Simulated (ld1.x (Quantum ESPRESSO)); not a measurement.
# Transferability test, TM potential for potassium

```
Element                 : K (Z = 19)
Generator               : ld1.x (Quantum ESPRESSO) 7.5
Type                    : norm-conserving Troullier–Martins (Kleinman–Bylander form)
Functional              : PBEsol
Relativity              : scalar-relativistic
Frozen core             : [Ne]
Valence charge          : 9
Reference configuration : 3s2 3p6 3d0 4s0 4p1
Partial waves           : 3p (bound): rc 1.50 bohr; 3d (bound, empty): rc 4.20 bohr; 3s (bound): rc 1.90 bohr
Local potential         : the s channel
Core correction         : a·sin(br)/r model core, default radius (core density twice the valence density)
```

Occupied shells without a wave of their own: 4p. They enter only through the test configuration that unscreens the potential, and ld1.x also counts them in the model core charge.

Energies are relative to the spin-unpolarised reference configuration 3s2 3p6 3d0 4s0 4p1; without spin polarisation the order of configurations can differ from experiment. The frozen-core shift is the all-electron ΔE with the core orbitals held at their reference shape minus the fully relaxed ΔE.

ld1.x takes every shell without a wave as core, so the model core holds the 4p electrons as well and exchange and correlation see them twice. This cancels in the reference configuration, but the file is broken for other ones, and its errors say nothing about a proper core correction.

| valence configuration | charge | ΔE all-electron (eV) | error AE − PS (meV) | frozen-core shift (meV) |
| --- | --- | --- | --- | --- |
| 3s2 3p6 3d0 4s1 4p0 | 0 | -1.517 | +76 | 0.0 |
| 3s2 3p6 3d0 4s0 4p0 | +1 | 2.700 | -255 | 0.0 |
| 3s2 3p6 3d0 4s0.5 4p0 | +0.5 | 0.103 | -30 | 0.0 |
| 3s2 3p6 3d1 4s0 4p0 | 0 | 0.891 | -45 | +0.3 |
| 3s2 3p6 3d0.5 4s0.5 4p0 | 0 | -0.309 | +43 | +0.1 |
| 3s1 3p6 3d0 4s1 4p0 | +1 | 40.381 | +257 | +3.3 |
| 3s2 3p5 3d0 4s1 4p0 | +1 | 23.379 | +293 | +3.3 |

Run time: the run behind this took 2.6 s on one thread (processor not recorded).
